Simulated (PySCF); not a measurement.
Spectrum to structure. Method: TDDFT CAM-B3LYP/def2-SVPD, vertical, gas phase, core orbitals frozen in the response in PySCF. Geometries: GFN2-xTB, one conformer each.

```
state  E (eV)  λ (nm)       f
   S1    5.81   213.5   0.314
   S2    6.22   199.4  0.0041
   S3    6.51   190.3  0.0067
   S4    7.22   171.8   0.010
   S5    7.28   170.3  0.0037
   S6    7.37   168.1   0.011
   S7    7.60   163.1  0.0019
   S8    7.80   159.0  0.0014
```

Triplets computed (Tamm–Dancoff): 3.61, 5.71, 6.41 eV.

Orbital energies (eV): HOMO-3 -11.26, HOMO-2 -10.96, HOMO-1 -10.36, HOMO -8.01, LUMO 0.62, LUMO+1 1.33, LUMO+2 1.58.

Question: Which structure fits? All have the formula C4H6ClFO.
A. `CO/C(=C/Cl)CF`
B. `C[C@H](CF)C(=O)Cl`
C. `CC(C)(F)C(=O)Cl`

Answer: A. Its S1, at 5.81 eV, is the highest among the candidates; the nearest of the others has S1 at 5.16 eV. S1 is HOMO→LUMO (95%). Löwdin shares by element: HOMO carbon 45% or more, oxygen 23%, chlorine 22%; LUMO carbon 60% or more, fluorine 8% (atoms not listed hold the other 32%). At the same level the other candidates give, for their lowest levels:
- `CC(C)(F)C(=O)Cl`: 4.99 eV (f 0.001); 6.48 eV (f 0.001); 7.02 eV (f 0.022); 7.81 eV (f 0.046); 8.11 eV (f 0.048); T1 4.47 eV; HOMO -10.07, LUMO -0.30 eV
- `C[C@H](CF)C(=O)Cl`: 5.16 eV (f 0.000); 6.67 eV (f 0.000); 7.11 eV (f 0.013); 7.96 eV (f 0.003); 8.12 eV (f 0.029); T1 4.65 eV; HOMO -10.13, LUMO -0.12 eV

Shape of the structure used: `[CH3:1][O:2]/[C:3](=[CH:4]/[Cl:5])[CH2:6][F:7]`: C1–O2–C3–C4 -164°, O2–C3–C6–F7 -68°.

Run times: 3 timed runs behind this (TDDFT CAM-B3LYP/def2-SVPD; inputs of 13 atoms) needed 31 s to 2 min of wall time each, on one thread of Arm Neoverse N1 or Intel Xeon 6975P-C (where recorded). Some hosts were shared with other jobs.
